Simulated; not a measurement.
Values are calculated unless marked as measured or tabulated.
Cn, configuration [Rn] 5f14 6d10 7s2 (a chosen configuration; the ground configuration is not known). Code: a radial shooting solver on a logarithmic mesh with Libxc functionals. Model: scalar-relativistic Kohn-Sham, MS2 meta-GGA, spin-polarised, spherical densities, finite nucleus; meta-GGA in the generalised Kohn-Sham scheme; Fermi nuclear charge, rms radius 6.07 fm (estimated from 0.836 A^(1/3) + 0.57 fm).

Normalised radial functions P(r) = r R(r), r in bohr:

```
   r/bohr * 5f, o 6p, + 7s (the largest magnitude, 1.16, reaches the edge; | marks zero, & curves that meet)
0.0007114                             &+
 0.001141                             &+
 0.001814                             &+
 0.002885                             *o+
 0.004588                             *&
 0.007356                             *+o
   0.0117                             &   o
  0.01861                           + *    o
  0.02983                           + |*   o
  0.04744                            o+ *
  0.07546                      o      |  +   *
     0.12                           o +             *
   0.1924                         +   |         o      *
    0.306                          o *|   +
   0.4866  *             o            |+
   0.7802  *                  +       |                o
    1.241                  *          |    +                  o
    1.973                           * |       o        +
    3.139                             *o          +
    5.032                             &  +
    8.003                             &
```

5f: eigenvalue -72.587 eV, 1 radial node at r = 0.301 bohr, <r> = 0.709 bohr, 90 % of the charge inside 1.07 bohr. 6p: eigenvalue -61.157 eV, 4 radial nodes at r = 0.0453, 0.128, 0.287, 0.615 bohr, <r> = 1.17 bohr, 90 % of the charge inside 1.67 bohr. 7s: eigenvalue -9.239 eV, 6 radial nodes at r = 0.0101, 0.0446, 0.116, 0.251, 0.510, 1.10 bohr, <r> = 2.46 bohr, 90 % of the charge inside 3.63 bohr.

The run behind this took 0.32 s of wall time on one thread of Arm Neoverse V2. The host was shared with other jobs.
